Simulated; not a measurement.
Mulliken charges of `O=C1C=CC(=O)N1` from r2SCAN/def2-TZVPP (PBE0-D4/def2-TZVP geometry).

| atom | x (Å) | y (Å) | z (Å) | charge (e) |
| --- | --- | --- | --- | --- |
| O1 | 1.837 | -1.310 | -0.883 | -0.299 |
| C2 | 0.926 | -0.664 | -0.441 | 0.271 |
| C3 | -0.066 | -1.056 | 0.607 | -0.114 |
| C4 | -0.906 | -0.046 | 0.801 | -0.114 |
| C5 | -0.524 | 1.080 | -0.107 | 0.271 |
| O6 | -1.046 | 2.155 | -0.218 | -0.299 |
| N7 | 0.578 | 0.625 | -0.811 | -0.160 |
| H8 | -0.037 | -2.025 | 1.084 | 0.127 |
| H9 | -1.745 | 0.028 | 1.477 | 0.127 |
| H10 | 1.066 | 1.164 | -1.506 | 0.190 |

Q: By hand: the dipole of these point charges (1 e Å = 4.8032 D).

A: Σ q r = (-0.133, -0.147, 0.189) e Å, of length 0.274 e Å = 1.32 D.

Q: How does the dipole of the full density compare? (Best estimate.)

A: The calculation gave: (-0.151, -0.167, 0.215) e Å, 1.50 D; the point charges give 0.88 times that, at 0° from its direction.

Point charges leave out the atoms' own dipoles, such as those of lone pairs, and Mulliken's split depends on the basis, so the close match here is no proof of good charges.

Wall times of runs on this molecule (10 atoms): PBE0-D4/def2-TZVPP single point, 2.9 s; PBE0-D4/def2-TZVP relaxation, 22 s; PBE0-D4/def2-TZVP vibrational analysis, 2.9 min. They ran on 4 threads of Arm Neoverse V2. The hosts were shared, and the program was a development build.
